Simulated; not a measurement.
Program: an electronic-structure code. Geometries: PBE0-D4/def2-TZVP. ΔE: electronic, gas phase. CCSD(T)/CBS is the MP2 limit (def2-TZVPP, def2-QZVPP) plus CCSD(T) − MP2 in def2-TZVPP, frozen cores. DFT in def2-TZVPP. B3LYP here is the variant with VWN-RPA as its local correlation; programs differ in this. HSE06 is defined as in plane-wave codes. For Se outer-core shells are correlated without core-valence functions, which leaves a few kJ/mol of doubt a bond. Scalar relativity is left out up to krypton. Each species was taken in one conformer, which may not be the lowest.

`[SiH3]O[CH2][ZnH]` + H₂Se → `[SiH3][SeH]` + `O[CH2][ZnH]`  (ligand exchange at the Si–O bond)

```json
{"level": "LDA (SPW92)", "ΔE (kJ/mol)": "27.7", "difference from CCSD(T)/CBS": "-8.0"}
{"level": "PBE-D4", "ΔE (kJ/mol)": "21.8", "difference from CCSD(T)/CBS": "-13.9"}
{"level": "revPBE-D4", "ΔE (kJ/mol)": "23.5", "difference from CCSD(T)/CBS": "-12.2"}
{"level": "BLYP-D4", "ΔE (kJ/mol)": "37.0", "difference from CCSD(T)/CBS": "1.3"}
{"level": "r2SCAN-D4", "ΔE (kJ/mol)": "32.2", "difference from CCSD(T)/CBS": "-3.5"}
{"level": "B97M-V", "ΔE (kJ/mol)": "40.1", "difference from CCSD(T)/CBS": "4.4"}
{"level": "B3LYP-D4", "ΔE (kJ/mol)": "39.0", "difference from CCSD(T)/CBS": "3.3"}
{"level": "r2SCANh-D4", "ΔE (kJ/mol)": "32.6", "difference from CCSD(T)/CBS": "-3.1"}
{"level": "r2SCAN0-D4", "ΔE (kJ/mol)": "33.2", "difference from CCSD(T)/CBS": "-2.5"}
{"level": "HSE06-D4", "ΔE (kJ/mol)": "25.2", "difference from CCSD(T)/CBS": "-10.5"}
{"level": "BHLYP-D4", "ΔE (kJ/mol)": "43.8", "difference from CCSD(T)/CBS": "8.1"}
{"level": "ωB97X-V", "ΔE (kJ/mol)": "37.8", "difference from CCSD(T)/CBS": "2.1"}
{"level": "ωB97M-V", "ΔE (kJ/mol)": "37.9", "difference from CCSD(T)/CBS": "2.2"}
{"level": "PBE-QIDH", "ΔE (kJ/mol)": "32.4", "difference from CCSD(T)/CBS": "-3.3"}
{"level": "PBE", "ΔE (kJ/mol)": "20.2", "difference from CCSD(T)/CBS": "-15.5"}
{"level": "revPBE", "ΔE (kJ/mol)": "17.4", "difference from CCSD(T)/CBS": "-18.3"}
{"level": "BLYP", "ΔE (kJ/mol)": "33.7", "difference from CCSD(T)/CBS": "-2.0"}
{"level": "r2SCAN", "ΔE (kJ/mol)": "31.5", "difference from CCSD(T)/CBS": "-4.2"}
{"level": "PBE0", "ΔE (kJ/mol)": "24.1", "difference from CCSD(T)/CBS": "-11.6"}
{"level": "r2SCANh", "ΔE (kJ/mol)": "31.9", "difference from CCSD(T)/CBS": "-3.8"}
{"level": "r2SCAN0", "ΔE (kJ/mol)": "32.4", "difference from CCSD(T)/CBS": "-3.3"}
{"level": "HSE06", "ΔE (kJ/mol)": "23.8", "difference from CCSD(T)/CBS": "-11.9"}
{"level": "BHLYP", "ΔE (kJ/mol)": "43.2", "difference from CCSD(T)/CBS": "7.5"}
{"level": "CAM-B3LYP", "ΔE (kJ/mol)": "44.1", "difference from CCSD(T)/CBS": "8.4"}
{"level": "LC-ωPBE", "ΔE (kJ/mol)": "32.6", "difference from CCSD(T)/CBS": "-3.1"}
{"level": "RPA@PBE/def2-TZVPP", "ΔE (kJ/mol)": "44.3", "difference from CCSD(T)/CBS": "8.6"}
{"level": "HF/def2-SVP", "ΔE (kJ/mol)": "45.9", "difference from CCSD(T)/CBS": "10.2"}
{"level": "MP2/def2-SVP", "ΔE (kJ/mol)": "43.2", "difference from CCSD(T)/CBS": "7.5"}
{"level": "CCSD(T)/def2-SVP", "ΔE (kJ/mol)": "44.1", "difference from CCSD(T)/CBS": "8.4"}
{"level": "HF/def2-TZVPP", "ΔE (kJ/mol)": "50.1", "difference from CCSD(T)/CBS": "14.4"}
{"level": "MP2/def2-TZVPP", "ΔE (kJ/mol)": "39.9", "difference from CCSD(T)/CBS": "4.2"}
{"level": "SCS-MP2/def2-TZVPP", "ΔE (kJ/mol)": "43.9", "difference from CCSD(T)/CBS": "8.2"}
{"level": "CCSD/def2-TZVPP", "ΔE (kJ/mol)": "42.4", "difference from CCSD(T)/CBS": "6.7"}
{"level": "CCSD(T)/def2-TZVPP", "ΔE (kJ/mol)": "40.9", "difference from CCSD(T)/CBS": "5.2"}
{"level": "HF/def2-QZVPP", "ΔE (kJ/mol)": "51.7", "difference from CCSD(T)/CBS": "16.0"}
{"level": "MP2/def2-QZVPP", "ΔE (kJ/mol)": "37.4", "difference from CCSD(T)/CBS": "1.7"}
{"level": "SCS-MP2/def2-QZVPP", "ΔE (kJ/mol)": "41.6", "difference from CCSD(T)/CBS": "5.9"}
{"level": "HF/CBS(def2)", "ΔE (kJ/mol)": "51.9", "difference from CCSD(T)/CBS": "16.2"}
{"level": "MP2/CBS(def2)", "ΔE (kJ/mol)": "34.6", "difference from CCSD(T)/CBS": "-1.1"}
{"level": "CCSD/CBS(def2)", "ΔE (kJ/mol)": "37.2", "difference from CCSD(T)/CBS": "1.5"}
{"level": "CCSD(T)/CBS", "ΔE (kJ/mol)": "35.7", "difference from CCSD(T)/CBS": "0"}
```

Largest T1 diagnostic among the species: 0.014.

In def2-TZVPP, CCSD(T) changes the Hartree–Fock value by −9.2 kJ/mol (the triples alone add −1.5 kJ/mol) and MP2 by −10.2 kJ/mol. Leaving LDA and LC-ωPBE aside and taking each functional with its dispersion term where it has one, the values, not all of them listed here, spread over 23.8 kJ/mol, from PBE-D4 to CAM-B3LYP-D4. LDA lies +7.5 kJ/mol from PBE without D4. At CCSD(T), def2-SVP lies +8.4 kJ/mol from the extrapolated value and def2-TZVPP +5.2 kJ/mol.

Wall-clock times of runs on species here (3 to 10 atoms): CCSD(T)/def2-SVP single point (2 runs), 0.51 to 0.95 s each on 2 threads; PBE0-D4/def2-TZVPP single point (4 runs), 0.56 to 3 s each on 2 to 4 threads; B3LYP-D4/def2-TZVPP single point (4 runs), 0.81 to 4.4 s each on 2 to 4 threads; r2SCAN0-D4/def2-TZVPP single point (4 runs), 1.3 to 6 s each on 2 to 4 threads; MP2/def2-QZVPP single point, 7.5 s on 2 threads; PBE0-D4/def2-TZVP vibrational analysis (4 runs), 4.5 s to 2.2 min each on 2 to 4 threads. They ran on various AMD EPYC and Arm Neoverse processors (where recorded). Some hosts were shared, and the program was a development build.
